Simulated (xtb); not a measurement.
Someone meant to run GFN2-xTB in xtb 6.7.1 on F4Te (SMILES F[Te](F)(F)F), singlet, at a GFN2-xTB geometry, atoms displaced at random by about 0.06 Å a coordinate.

xtb was given this input:
```
$ xtb mol.xyz --gfn 2 --chrg 0 --uhf 0 --opt --alpb acetoen --json

# file mol.xyz
5

Te    -0.01586967    -0.07279323     0.33566317
F      1.12636168     1.50762165    -0.52564522
F      1.46075636    -0.95153186    -0.47806636
F     -1.08289805    -1.42529643    -0.55570235
F     -1.46487514     0.97772988    -0.56524272
```

It wrote (shortened):

```
   ID    Z sym.   atoms
    1   52 Te     1
    2    9 F      2-5

           -------------------------------------------------
          |                Calculation Setup                |
           -------------------------------------------------

########################################################################
[ERROR] Program stopped due to fatal error
-2- Could not setup defaults
-1- solv_model_loadInternalParam: solvent: 'acetoen' is not parametrized
########################################################################
```

### Question
What went wrong, and how is it mended?

### Answer
The solvent name is misspelt. The program stops before any SCF cycle: `-1- solv_model_loadInternalParam: solvent: 'acetoen' is not parametrized`. Mend: a solvent from the ALPB list, or none as in the mended run.
```diff
-$ xtb mol.xyz --gfn 2 --chrg 0 --uhf 0 --opt --alpb acetoen --json
+$ xtb mol.xyz --gfn 2 --chrg 0 --uhf 0 --opt --json
```
The mended run converges to -22.10674 Eh.
